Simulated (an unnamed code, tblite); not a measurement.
Cost and result up the ladder for Fe(CO)5 (FeC₅O₅) (11 atoms). Total charge 0; singlet. Geometry: r2SCAN-D4/def2-SVP.

```csv
atom,x (Å),y (Å),z (Å)
Fe1,0.0001,0.0000,0.0000
C2,-1.1389,0.7267,-1.1842
O3,-1.8660,1.1904,-1.9402
C4,1.1386,-0.7276,1.1840
O5,1.8654,-1.1923,1.9398
C6,-1.0185,0.5979,1.3468
O7,-1.6723,0.9820,2.2114
C8,1.3225,1.0225,-0.6437
O9,2.1716,1.6791,-1.0568
C10,-0.3037,-1.6195,-0.7028
O11,-0.4988,-2.6591,-1.1542
```

The unnamed code on 4 threads of Intel Xeon 6975P-C on a shared host; xTB runs through tblite. Times are rough, summed over both states, and most runs start from the orbitals of an earlier one. CAM-B3LYP-D4/def2-TZVP serves as the yardstick here, not as an exact answer. The other state is a triplet at its own geometry.

The xTB rows come from tblite. B3LYP takes the VWN-RPA correlation. HSE06 is defined as in plane-wave codes, on full-range PBE exchange.

Run but left out: HF/STO-3G (singlet: restricted singlet, unstable in another Hartree–Fock run and untested here).

xTB has no spin-polarisation term.

```json
{"level": "GFN2-xTB", "functions": "49", "wall time": "–", "triplet − singlet (eV)": "2.88", "difference from CAM-B3LYP-D4/def2-TZVP (eV)": "1.32"}
{"level": "GFN1-xTB", "functions": "49", "wall time": "–", "triplet − singlet (eV)": "2.40", "difference from CAM-B3LYP-D4/def2-TZVP (eV)": "0.85"}
{"level": "LDA (SPW92)/def2-TZVP", "functions": "355", "wall time": "5.4 s", "triplet − singlet (eV)": "2.59", "difference from CAM-B3LYP-D4/def2-TZVP (eV)": "1.03"}
{"level": "PBE-D4/def2-TZVP", "functions": "355", "wall time": "8.4 s", "triplet − singlet (eV)": "2.01", "difference from CAM-B3LYP-D4/def2-TZVP (eV)": "0.46"}
{"level": "r2SCAN-D4/def2-TZVP", "functions": "355", "wall time": "15 s", "triplet − singlet (eV)": "1.81", "difference from CAM-B3LYP-D4/def2-TZVP (eV)": "0.26"}
{"level": "B97M-V/def2-TZVP", "functions": "355", "wall time": "26 s", "triplet − singlet (eV)": "1.51", "difference from CAM-B3LYP-D4/def2-TZVP (eV)": "-0.04"}
{"level": "HSE06-D4/def2-TZVP", "functions": "355", "wall time": "26 s", "triplet − singlet (eV)": "1.63", "difference from CAM-B3LYP-D4/def2-TZVP (eV)": "0.08"}
{"level": "B3LYP-D4/def2-TZVP (with forces)", "functions": "355", "wall time": "27 s", "triplet − singlet (eV)": "1.53", "difference from CAM-B3LYP-D4/def2-TZVP (eV)": "-0.02"}
{"level": "PBE0-D4/def2-TZVP (with forces)", "functions": "355", "wall time": "29 s", "triplet − singlet (eV)": "1.64", "difference from CAM-B3LYP-D4/def2-TZVP (eV)": "0.08"}
{"level": "CAM-B3LYP-D4/def2-TZVP", "functions": "355", "wall time": "32 s", "triplet − singlet (eV)": "1.55", "difference from CAM-B3LYP-D4/def2-TZVP (eV)": "0.00"}
```
